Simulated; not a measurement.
Reactions of C$_{2}$H$_{3}$FOSi, SMILES `C#C[SiH](O)F`.

Program: an electronic-structure code. Geometries: PBE0-D4/def2-TZVP. ΔE: electronic, gas phase. CCSD(T)/CBS is the MP2 limit (def2-TZVPP, def2-QZVPP) plus CCSD(T) − MP2 in def2-TZVPP, frozen cores. This one scheme is used for every species, atoms too. DFT in def2-TZVPP. No spin–orbit coupling; open shells (•) take unrestricted orbitals. Spin–orbit coupling would lower the free atoms: a little for C, F, O, Si. Elements past krypton have def2 core potentials. For Ge, I outer-core shells are correlated without core-valence functions, so the limit isn't a true one: a few kJ/mol of doubt a bond, and 10 to 20 or more in all where bonds break to atoms. Scalar relativity is left out up to krypton. One conformer a species, not always the lowest.

```tsv
reaction	CCSD(T)/CBS(def2) (kcal/mol)
`C#C[SiH](O)F` + `CN[SiH2]F` → `C#CN(C)[SiH2]F` + `O[SiH2]F`	?
`C#C[SiH](O)F` + `Cl[SiH](Cl)C[CH2][GeH3]` → `O[SiH](F)[SiH](Cl)Cl` + `C#CC[CH2][GeH3]`	19.9
`C#C[SiH](O)F` + CH₃OH → `CO[SiH](O)F` + `C#C`	-18.8
`C#C[SiH](O)F` + `CCCCCO` → `OC[SiH](O)F` + `C#CCCCC`	?
`C#C[SiH](O)F` → 2 C• + F• + 3 H• + O• + Si•	828.9
`C#C[SiH](O)F` → `C#CF` + `O[SiH]`	126.6
`C#C[SiH](O)F` + `FC(F)=CCl` → `C#C[SiH](F)Cl` + `OC=C(F)F`	8.1
`C#C[SiH](O)F` + `C[SiH](O)O` → `C[Si@H](O)O[Si@@H](O)F` + `C#C`	?
`C#C[SiH](O)F` + HI → `O[SiH](F)I` + `C#C`	-11.1
`C#C[SiH](O)F` → `FC1=C[SiH2]O1`	58.3
```

Fill in the missing values. (An estimate is asked.)

Computed: `C#C[SiH](O)F` + `CN[SiH2]F` → `C#CN(C)[SiH2]F` + `O[SiH2]F`: +22.8 kcal/mol; `C#C[SiH](O)F` + `CCCCCO` → `OC[SiH](O)F` + `C#CCCCC`: +9.5 kcal/mol; `C#C[SiH](O)F` + `C[SiH](O)O` → `C[Si@H](O)O[Si@@H](O)F` + `C#C`: -24.4 kcal/mol.

Largest T1 diagnostic: 0.016, for `O[SiH]`.

Wall-clock times of runs on species here (2 to 18 atoms): PBE0-D4/def2-TZVPP single point (23 runs), 0.3 to 10 s each on 2 to 4 threads, plus one NVIDIA H100 GPU for 5 of the runs; PBE0-D4/def2-TZVP vibrational analysis (18 runs), 3.6 s to 3.2 min each on 2 to 4 threads, plus one NVIDIA H100 GPU for 2 of the runs. They ran on various AMD EPYC, Arm Neoverse and Intel Xeon processors (where recorded). Some hosts and some GPUs were shared, and the program was a development build.
